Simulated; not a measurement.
All-electron atom: Sm8+ in [Kr] 4d10 4f3.5 5s2 5p2 5f0.5 (fractional occupations, a model configuration).

Method: scalar-relativistic Kohn-Sham, revPBE, spin-polarised, spherical densities, point nucleus; open shells are filled with parallel spins first (spin-orbit coupling, left out, can overturn this in heavy ions); computed with a radial shooting solver on a logarithmic mesh with Libxc functionals.

Energy parts (hartree):
| part | energy |
|---|---|
| total | -10409.7252 |
| kinetic | 11129.9204 |
| electron-nucleus | -25085.6719 |
| Hartree | 3777.1729 |
| exchange-correlation | -231.1465 |

Orbitals (lengths in bohr, moments of r in powers of bohr; r(max) is where P^2 peaks; r(90%) holds 90 % of the orbital's charge):
orbital  occ.  eigenvalue (hartree)  r(90%)   r(max)
1s up       1             -1720.366  0.0411  0.01449
1s down     1             -1720.359  0.0411  0.01449
2s up       1             -285.1763   0.150  0.08214
2s down     1             -285.1720   0.150  0.08214
2p up       3             -254.8776   0.139  0.06635
2p down     3             -254.8710   0.139  0.06636
3s up       1             -66.32092   0.374   0.2336
3s down     1             -66.25969   0.374   0.2336
3p up       3             -56.85120   0.379   0.2291
3p down     3             -56.78931   0.379   0.2290
3d up       5             -44.03573   0.360   0.1878
3d down     5             -43.98701   0.360   0.1877
4s up       1             -17.02761   0.826   0.5381
4s down     1             -16.88409   0.825   0.5381
4p up       3             -13.89278   0.882   0.5609
4p down     3             -13.74969   0.881   0.5610
4d up       5              -9.48800   0.982   0.5831
4d down     5              -9.34164   0.979   0.5830
4f up     3.5              -4.67482    1.25   0.5831
4f down     0              -4.51451    1.25   0.5827
5s up       1              -5.68178    1.77    1.187
5s down     1              -5.49086    1.78    1.185
5p up       2              -4.75043    1.95    1.295
5p down     0              -4.56619    1.97    1.296
5f up     0.5              -2.20614    3.15    2.022
5f down     0              -2.10290    3.21    2.088

The highest occupied level is 5f up at -60.032 eV. The configuration is held as typed, so some empty levels lie below it. The density falls to 0.001 e/bohr^3 at r = 3.09 bohr.

Run time: the run behind this took 0.32 s (wall time) on one thread (processor not recorded).
